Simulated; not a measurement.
Born–Oppenheimer molecular dynamics of C3H9ClSi (14 atoms, charge 0, multiplicity 1). It starts from a relaxed structure.

Computed with an electronic-structure code, RKS PBE0-D4/STO-3G.

* ensemble: NVE (Milne-controlled integrator)
* time step: 0.5 fs
* steps asked: 361
* starting velocities drawn for: 500 K
* seed: 329955

Frames 0.5 fs apart, positions in Å, forces in eV/Å.

Velocities at 35 fs (Å/ps):

```
C -2.67 -0.80 -1.10
C -2.56 4.35 2.75
Si 0.81 -3.03 -1.40
C 8.80 -3.66 -1.01
Cl -1.84 1.63 -1.21
H -11.28 11.10 5.68
H -0.77 5.16 -1.75
H 2.82 2.83 9.39
H 11.51 -0.41 -0.71
H 7.63 -0.55 10.31
H 24.89 7.17 13.92
H -4.58 -1.38 17.18
H -27.53 -12.98 -3.63
H -3.17 17.23 23.38
```

```xyz
14
Properties=species:S:1:pos:R:3:forces:R:3 time_fs=35 energy_less_start_eV=0.468 T=198
C -1.313 0.248 0.668 -2.29 2.52 -1.54
C 0.090 0.364 0.153 1.36 1.26 0.40
Si 1.187 -1.029 0.666 -0.25 -1.73 -1.38
C 0.142 0.534 -1.342 -0.18 -1.20 -0.97
Cl -0.760 1.981 -1.941 -0.12 0.99 -0.28
H -1.885 1.160 0.251 0.94 -1.16 1.45
H -1.397 0.157 1.741 -0.04 0.15 0.64
H -1.859 -0.538 0.188 -0.22 -1.48 -0.20
H 0.540 1.295 0.547 -0.17 -0.19 0.23
H 2.588 -0.820 0.532 0.48 0.40 -0.16
H 0.836 -2.219 -0.142 0.20 0.69 0.62
H 0.874 -1.225 2.005 -0.17 -0.49 1.54
H 1.198 0.572 -1.640 0.07 0.39 -0.57
H -0.364 -0.289 -1.882 0.38 -0.16 0.23
14
Properties=species:S:1:pos:R:3:forces:R:3 time_fs=35.5 energy_less_start_eV=0.445 T=213
C -1.315 0.248 0.667 -2.23 2.76 -1.42
C 0.088 0.367 0.154 1.49 1.17 0.31
Si 1.188 -1.030 0.666 -0.17 -1.49 -0.87
C 0.146 0.532 -1.343 -0.85 -0.82 -0.52
Cl -0.761 1.982 -1.942 -0.04 0.90 -0.26
H -1.890 1.164 0.256 0.99 -1.26 1.42
H -1.398 0.160 1.741 -0.03 0.13 0.63
H -1.858 -0.539 0.192 -0.30 -1.57 -0.30
H 0.545 1.295 0.547 -0.21 -0.18 0.25
H 2.592 -0.820 0.537 0.38 0.39 -0.16
H 0.849 -2.215 -0.135 0.11 0.48 0.46
H 0.872 -1.226 2.016 -0.10 -0.44 1.19
H 1.184 0.566 -1.643 0.76 0.42 -0.74
H -0.365 -0.281 -1.870 0.20 -0.49 -0.01
14
Properties=species:S:1:pos:R:3:forces:R:3 time_fs=36 energy_less_start_eV=0.420 T=229
C -1.317 0.248 0.666 -2.15 2.75 -1.21
C 0.088 0.369 0.156 1.60 1.04 0.21
Si 1.188 -1.032 0.665 -0.07 -1.21 -0.26
C 0.151 0.530 -1.344 -1.45 -0.42 -0.08
Cl -0.762 1.983 -1.942 0.04 0.81 -0.23
H -1.892 1.165 0.264 0.95 -1.25 1.33
H -1.399 0.163 1.742 -0.01 0.11 0.55
H -1.858 -0.543 0.196 -0.31 -1.53 -0.32
H 0.550 1.294 0.548 -0.24 -0.15 0.27
H 2.598 -0.819 0.542 0.25 0.38 -0.15
H 0.862 -2.209 -0.126 0.01 0.22 0.26
H 0.869 -1.229 2.029 -0.01 -0.39 0.77
H 1.173 0.561 -1.647 1.40 0.45 -0.90
H -0.366 -0.274 -1.858 0.01 -0.82 -0.24
14
Properties=species:S:1:pos:R:3:forces:R:3 time_fs=36.5 energy_less_start_eV=0.391 T=248
C -1.319 0.249 0.665 -2.06 2.48 -0.95
C 0.087 0.372 0.157 1.67 0.90 0.11
Si 1.188 -1.034 0.664 0.05 -0.89 0.40
C 0.155 0.528 -1.344 -1.90 -0.04 0.30
Cl -0.763 1.984 -1.943 0.11 0.72 -0.21
H -1.892 1.163 0.275 0.83 -1.11 1.16
H -1.399 0.166 1.745 0.01 0.09 0.40
H -1.858 -0.551 0.199 -0.24 -1.36 -0.27
H 0.555 1.292 0.549 -0.25 -0.10 0.29
H 2.603 -0.817 0.546 0.10 0.36 -0.14
H 0.875 -2.204 -0.117 -0.10 -0.08 0.05
H 0.866 -1.232 2.044 0.09 -0.32 0.32
H 1.164 0.557 -1.653 1.88 0.46 -1.01
H -0.367 -0.269 -1.847 -0.18 -1.11 -0.45
14
Properties=species:S:1:pos:R:3:forces:R:3 time_fs=37 energy_less_start_eV=0.359 T=268
C -1.322 0.251 0.664 -1.92 1.96 -0.64
C 0.087 0.375 0.159 1.72 0.73 0.02
Si 1.189 -1.036 0.663 0.18 -0.55 1.06
C 0.158 0.526 -1.345 -2.13 0.27 0.55
Cl -0.764 1.985 -1.943 0.16 0.62 -0.19
H -1.890 1.159 0.289 0.62 -0.84 0.93
H -1.400 0.170 1.749 0.04 0.07 0.20
H -1.859 -0.562 0.201 -0.11 -1.06 -0.16
H 0.559 1.291 0.551 -0.25 -0.03 0.32
H 2.610 -0.814 0.550 -0.06 0.34 -0.13
H 0.887 -2.198 -0.107 -0.21 -0.39 -0.18
H 0.864 -1.236 2.060 0.18 -0.26 -0.12
H 1.161 0.555 -1.662 2.10 0.45 -1.05
H -0.368 -0.266 -1.837 -0.32 -1.32 -0.61
14
Properties=species:S:1:pos:R:3:forces:R:3 time_fs=37.5 energy_less_start_eV=0.328 T=289
C -1.325 0.253 0.662 -1.72 1.24 -0.30
C 0.087 0.378 0.161 1.72 0.56 -0.06
Si 1.189 -1.038 0.662 0.31 -0.20 1.67
C 0.161 0.524 -1.346 -2.11 0.49 0.64
Cl -0.765 1.986 -1.944 0.21 0.53 -0.17
H -1.886 1.152 0.305 0.32 -0.46 0.64
H -1.400 0.173 1.753 0.07 0.04 -0.01
H -1.860 -0.575 0.203 0.05 -0.69 -0.02
H 0.562 1.290 0.553 -0.25 0.05 0.34
H 2.615 -0.810 0.553 -0.21 0.31 -0.12
H 0.899 -2.193 -0.098 -0.31 -0.69 -0.40
H 0.862 -1.241 2.075 0.26 -0.20 -0.52
H 1.162 0.553 -1.674 2.03 0.43 -0.99
H -0.369 -0.267 -1.828 -0.39 -1.41 -0.70
14
Properties=species:S:1:pos:R:3:forces:R:3 time_fs=38 energy_less_start_eV=0.303 T=305
C -1.329 0.255 0.661 -1.45 0.38 0.07
C 0.088 0.381 0.162 1.69 0.37 -0.13
Si 1.190 -1.040 0.662 0.43 0.11 2.20
C 0.164 0.522 -1.346 -1.89 0.59 0.54
Cl -0.766 1.987 -1.945 0.25 0.44 -0.15
H -1.882 1.145 0.323 -0.04 0.03 0.32
H -1.400 0.177 1.757 0.10 0.01 -0.21
H -1.861 -0.590 0.205 0.23 -0.27 0.13
H 0.565 1.288 0.557 -0.23 0.13 0.36
H 2.621 -0.806 0.557 -0.36 0.29 -0.11
H 0.911 -2.190 -0.090 -0.39 -0.96 -0.59
H 0.860 -1.246 2.089 0.33 -0.14 -0.87
H 1.168 0.552 -1.687 1.68 0.39 -0.83
H -0.372 -0.271 -1.821 -0.37 -1.38 -0.71
14
Properties=species:S:1:pos:R:3:forces:R:3 time_fs=38.5 energy_less_start_eV=0.293 T=311
C -1.333 0.257 0.659 -1.09 -0.55 0.43
C 0.088 0.385 0.164 1.63 0.20 -0.18
Si 1.190 -1.042 0.662 0.52 0.37 2.62
C 0.166 0.520 -1.346 -1.52 0.58 0.29
Cl -0.767 1.988 -1.946 0.29 0.36 -0.13
H -1.878 1.137 0.341 -0.45 0.58 -0.03
H -1.400 0.181 1.760 0.13 -0.03 -0.39
H -1.862 -0.606 0.207 0.38 0.15 0.26
H 0.567 1.287 0.561 -0.21 0.20 0.37
H 2.626 -0.800 0.560 -0.48 0.26 -0.11
H 0.921 -2.189 -0.083 -0.45 -1.16 -0.74
H 0.860 -1.251 2.102 0.39 -0.10 -1.14
H 1.178 0.552 -1.703 1.13 0.34 -0.59
H -0.376 -0.278 -1.815 -0.28 -1.21 -0.64
14
Properties=species:S:1:pos:R:3:forces:R:3 time_fs=39 energy_less_start_eV=0.300 T=306
C -1.337 0.259 0.657 -0.68 -1.43 0.76
C 0.090 0.388 0.165 1.54 0.04 -0.22
Si 1.190 -1.044 0.661 0.59 0.55 2.91
C 0.168 0.518 -1.347 -1.10 0.47 -0.08
Cl -0.768 1.989 -1.946 0.31 0.27 -0.12
H -1.875 1.131 0.359 -0.84 1.12 -0.35
H -1.400 0.185 1.763 0.15 -0.07 -0.52
H -1.861 -0.622 0.210 0.50 0.54 0.37
H 0.568 1.286 0.566 -0.19 0.27 0.37
H 2.629 -0.795 0.562 -0.57 0.23 -0.10
H 0.931 -2.191 -0.078 -0.49 -1.27 -0.84
H 0.860 -1.257 2.111 0.42 -0.06 -1.35
H 1.190 0.553 -1.720 0.47 0.28 -0.31
H -0.380 -0.288 -1.812 -0.11 -0.94 -0.52
14
Properties=species:S:1:pos:R:3:forces:R:3 time_fs=39.5 energy_less_start_eV=0.319 T=294
C -1.341 0.261 0.656 -0.27 -2.15 1.02
C 0.091 0.391 0.167 1.43 -0.11 -0.25
Si 1.191 -1.045 0.661 0.61 0.63 3.05
C 0.170 0.516 -1.347 -0.71 0.30 -0.49
Cl -0.768 1.990 -1.947 0.34 0.19 -0.10
H -1.873 1.128 0.377 -1.17 1.56 -0.63
H -1.399 0.189 1.764 0.17 -0.11 -0.60
H -1.860 -0.636 0.214 0.56 0.86 0.44
H 0.570 1.287 0.572 -0.17 0.31 0.35
H 2.631 -0.788 0.565 -0.64 0.21 -0.10
H 0.939 -2.195 -0.075 -0.50 -1.27 -0.86
H 0.861 -1.263 2.117 0.44 -0.03 -1.48
H 1.204 0.555 -1.738 -0.19 0.22 0.00
H -0.385 -0.300 -1.809 0.10 -0.60 -0.36
14
Properties=species:S:1:pos:R:3:forces:R:3 time_fs=40 energy_less_start_eV=0.339 T=281
C -1.345 0.262 0.655 0.08 -2.58 1.17
C 0.093 0.394 0.168 1.30 -0.22 -0.26
Si 1.192 -1.047 0.662 0.61 0.60 3.05
C 0.172 0.515 -1.347 -0.40 0.11 -0.89
Cl -0.769 1.991 -1.948 0.35 0.11 -0.09
H -1.875 1.128 0.393 -1.38 1.79 -0.82
H -1.398 0.192 1.764 0.18 -0.16 -0.60
H -1.857 -0.648 0.218 0.58 1.09 0.46
H 0.570 1.287 0.579 -0.16 0.33 0.32
H 2.631 -0.781 0.567 -0.67 0.18 -0.10
H 0.946 -2.203 -0.074 -0.48 -1.16 -0.81
H 0.863 -1.269 2.120 0.44 -0.01 -1.52
H 1.217 0.557 -1.756 -0.78 0.15 0.28
H -0.389 -0.314 -1.807 0.32 -0.23 -0.19
14
Properties=species:S:1:pos:R:3:forces:R:3 time_fs=40.5 energy_less_start_eV=0.346 T=277
C -1.350 0.263 0.654 0.32 -2.66 1.21
C 0.095 0.398 0.169 1.15 -0.31 -0.26
Si 1.192 -1.049 0.662 0.56 0.49 2.91
C 0.173 0.513 -1.348 -0.17 -0.08 -1.25
Cl -0.770 1.993 -1.948 0.37 0.03 -0.07
H -1.880 1.132 0.407 -1.41 1.76 -0.92
H -1.397 0.195 1.763 0.19 -0.21 -0.55
H -1.852 -0.657 0.224 0.54 1.23 0.44
H 0.571 1.289 0.587 -0.16 0.33 0.28
H 2.631 -0.774 0.569 -0.66 0.16 -0.10
H 0.952 -2.214 -0.076 -0.44 -0.96 -0.71
H 0.867 -1.274 2.119 0.43 0.00 -1.50
H 1.229 0.560 -1.773 -1.26 0.10 0.54
H -0.393 -0.328 -1.806 0.53 0.12 -0.03
```

Of the whole run (180 fs, mean temperature of the second half 251 K): The conserved energy stayed within 0.045 meV per atom of its start (net change -0.0046 meV per atom), so the integration is sound. Over the second half the temperature averaged 0.50 of the 500 K drawn at the start: a run that starts near a minimum puts about half its kinetic energy into the potential. A run of 0.18 ps of so small a system gives no equilibrium averages. Limits of this set-up: minimal basis.

Run time: 14 min on 1 thread of Arm Neoverse V1 (shared host), peak memory 0.098 GiB.
